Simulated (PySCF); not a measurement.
# How the electrostatic solvation energy scales with the dielectric constant

System: CH$_{7}$ClSi$_{2}$, singlet, at a GFN2-xTB geometry. Level: PBE0/6-31G (PySCF). Sums are taken with unrounded values, so a last digit can differ.

IEF-PCM at a fixed geometry gives E(solvent) - E(gas) = -2.82 kcal/mol in dimethylsulfoxide (ε = 46.826). Other solvents: acetonitrile (ε = 35.688), dichloromethane (ε = 8.93), chloroform (ε = 4.7113).

Task: Estimate the other solvents by scaling with f(ε) = (ε - 1)/(2ε + 1) (Onsager, for a dipole).

Result: f = 0.4842 for dimethylsulfoxide; each estimate is -2.82 × f(ε)/0.4842.
| solvent | f(ε) | estimate (kcal/mol) | IEF-PCM run (kcal/mol) |
|---|---|---|---|
| acetonitrile | 0.4793 | -2.80 | -2.79 |
| dichloromethane | 0.4205 | -2.45 | -2.42 |
| chloroform | 0.3561 | -2.08 | -2.02 |
The scaling leaves out higher multipoles, the cavity's shape and the solute's polarisation. Cavity and dispersion terms are in neither column.
